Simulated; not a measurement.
All-electron atom: the berkelium ion Bk93+ in [He] 2s2.

All-electron calculation, Dirac Kohn-Sham, relativistic LDA (MacDonald-Vosko exchange, VWN5 correlation), spin-unpolarised, spherical densities, finite nucleus; Fermi nuclear charge, rms radius 5.82 fm (estimated from 0.836 A^(1/3) + 0.57 fm). Program: a radial shooting solver on a logarithmic mesh with Libxc functionals.

Energy parts (eV):
| part | energy |
|---|---|
| total | -370419.85 |
| kinetic | 522064.67 |
| electron-nucleus | -899300.26 |
| Hartree | 8057.63 |
| exchange-correlation | -1241.89 |

Orbitals (lengths in bohr, moments of r in powers of bohr):
orbital	occ.	eigenvalue (eV)	<r>
1s1/2	2	-144458.0	0.01263
2s1/2	2	-36731.00	0.05041

The highest occupied level is 2s1/2 at -36731 eV. The electron density at the nucleus is 8.752e+06 e/bohr^3.

The calculation behind this took 0.01 s of wall time on one thread (processor not recorded).
